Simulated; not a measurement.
Consider the ligand exchange at the Al–C bond: `C=[CH][AlH][CH2][SiH3]` + HCl → `[SiH3][CH2][AlH][Cl]` + `C=C`.

Gas-phase electronic energies from the program, PBE0-D4/def2-TZVP geometries. CCSD(T)/CBS adds triple-zeta CCSD(T) − MP2 to the extrapolated MP2 energy (def2 sets, frozen cores). This one scheme is used for every species. DFT in def2-TZVPP. B3LYP here is the variant with VWN-RPA as its local correlation; programs differ in this. Each species was taken in one conformer, which may not be the lowest.

`C=[CH][AlH][CH2][SiH3]`:

```xyz
14

C     2.311    0.398    0.231
C     1.520    1.442    0.497
Al   -0.395    1.215    0.715
C    -1.148   -0.583    0.614
Si   -1.362   -1.213   -1.128
H     3.386    0.490    0.090
H     1.918   -0.612    0.135
H     2.009    2.414    0.568
H    -1.352    2.463    0.947
H    -2.130   -0.579    1.100
H    -0.512   -1.295    1.153
H    -2.071   -0.204   -1.967
H    -2.141   -2.480   -1.198
H    -0.032   -1.455   -1.755
```

HCl:

Z-matrix (Å, degrees):
```
Cl
H 1 1.279
```

`[SiH3][CH2][AlH][Cl]`:

```xyz
10

Si    0.489   -1.250    0.592
C     0.619    0.516   -0.010
Al   -1.063    1.276   -0.590
Cl   -1.711    0.862   -2.545
H     0.039   -2.137   -0.514
H     1.785   -1.763    1.113
H    -0.516   -1.342    1.688
H     1.025    1.128    0.803
H     1.330    0.536   -0.843
H    -1.998    2.175    0.307
```

`C=C`:

Cartesian coordinates in Å:
```
C 0.346 -0.544 -0.146
C -0.346 0.544 0.146
H 1.174 -0.875 0.471
H 0.114 -1.151 -1.015
H -1.174 0.875 -0.471
H -0.114 1.151 1.015
```

```json
{"level": "PBE-D4", "ΔE (kJ/mol)": "-157.1", "difference from CCSD(T)/CBS": "6.8"}
{"level": "r2SCAN-D4", "ΔE (kJ/mol)": "-166.1", "difference from CCSD(T)/CBS": "-2.2"}
{"level": "PBE0-D4", "ΔE (kJ/mol)": "-161.4", "difference from CCSD(T)/CBS": "2.5"}
{"level": "B3LYP-D4", "ΔE (kJ/mol)": "-162.8", "difference from CCSD(T)/CBS": "1.1"}
{"level": "ωB97X-V", "ΔE (kJ/mol)": "-164.1", "difference from CCSD(T)/CBS": "-0.2"}
{"level": "ωB97M-V", "ΔE (kJ/mol)": "-163.6", "difference from CCSD(T)/CBS": "0.3"}
{"level": "B2PLYP", "ΔE (kJ/mol)": "-167.3", "difference from CCSD(T)/CBS": "-3.4"}
{"level": "PBE", "ΔE (kJ/mol)": "-161.0", "difference from CCSD(T)/CBS": "2.9"}
{"level": "r2SCAN", "ΔE (kJ/mol)": "-167.5", "difference from CCSD(T)/CBS": "-3.6"}
{"level": "PBE0", "ΔE (kJ/mol)": "-164.9", "difference from CCSD(T)/CBS": "-1.0"}
{"level": "B3LYP", "ΔE (kJ/mol)": "-168.7", "difference from CCSD(T)/CBS": "-4.8"}
{"level": "HF/def2-TZVPP", "ΔE (kJ/mol)": "-180.5", "difference from CCSD(T)/CBS": "-16.6"}
{"level": "MP2/def2-TZVPP", "ΔE (kJ/mol)": "-163.4", "difference from CCSD(T)/CBS": "0.5"}
{"level": "SCS-MP2/def2-TZVPP", "ΔE (kJ/mol)": "-164.0", "difference from CCSD(T)/CBS": "-0.1"}
{"level": "CCSD/def2-TZVPP", "ΔE (kJ/mol)": "-163.2", "difference from CCSD(T)/CBS": "0.7"}
{"level": "CCSD(T)/def2-TZVPP", "ΔE (kJ/mol)": "-160.5", "difference from CCSD(T)/CBS": "3.4"}
{"level": "HF/def2-QZVPP", "ΔE (kJ/mol)": "-180.3", "difference from CCSD(T)/CBS": "-16.4"}
{"level": "MP2/def2-QZVPP", "ΔE (kJ/mol)": "-165.3", "difference from CCSD(T)/CBS": "-1.4"}
{"level": "SCS-MP2/def2-QZVPP", "ΔE (kJ/mol)": "-166.2", "difference from CCSD(T)/CBS": "-2.3"}
{"level": "HF/CBS(def2)", "ΔE (kJ/mol)": "-180.2", "difference from CCSD(T)/CBS": "-16.3"}
{"level": "MP2/CBS(def2)", "ΔE (kJ/mol)": "-166.8", "difference from CCSD(T)/CBS": "-2.9"}
{"level": "CCSD/CBS(def2)", "ΔE (kJ/mol)": "-166.5", "difference from CCSD(T)/CBS": "-2.6"}
{"level": "CCSD(T)/CBS", "ΔE (kJ/mol)": "-163.9", "difference from CCSD(T)/CBS": "0"}
```

Largest T1 diagnostic among the species: 0.011.

The D4 term adds +5.9 kJ/mol with B3LYP and +3.5 kJ/mol with PBE0; it sums over pairs of atoms, weighted by their polarisabilities, and B3LYP, whose exchange is more repulsive, gets the larger term. In def2-TZVPP, CCSD(T) changes the Hartree–Fock value by +20.0 kJ/mol (the triples alone add +2.7 kJ/mol) and MP2 changes it by +17.1 kJ/mol. From PBE to PBE0 (25 % exact exchange), in def2-TZVPP and without D4, ΔE moves by −3.9 kJ/mol.

CCSD(T)/CBS has its own doubt, a few kJ/mol and more with outer-core shells, so smaller differences from it don't rank the levels.

Wall-clock times of runs on species here (2 to 14 atoms): B97M-V/def2-TZVPP single point (3 runs), 0.7 to 16 s each on 2 threads; PBE0-D4/def2-TZVPP single point (4 runs), 0.2 to 8.5 s each on 2 to 4 threads; B3LYP-D4/def2-TZVPP single point (4 runs), 0.25 to 12 s each on 2 to 4 threads; wB97M-V/def2-TZVPP single point (4 runs), 0.8 to 27 s each on 2 to 4 threads; PBE0-D4/def2-TZVP relaxation (4 runs), 0.65 s to 1.9 min each on 2 to 4 threads; CCSD(T)/def2-TZVPP single point (4 runs), 0.25 s to 10 min each on 2 to 4 threads. They ran on various AMD EPYC, Arm Neoverse and Intel Xeon processors (where recorded). Some hosts were shared, so the times are rough. The program was a development build.
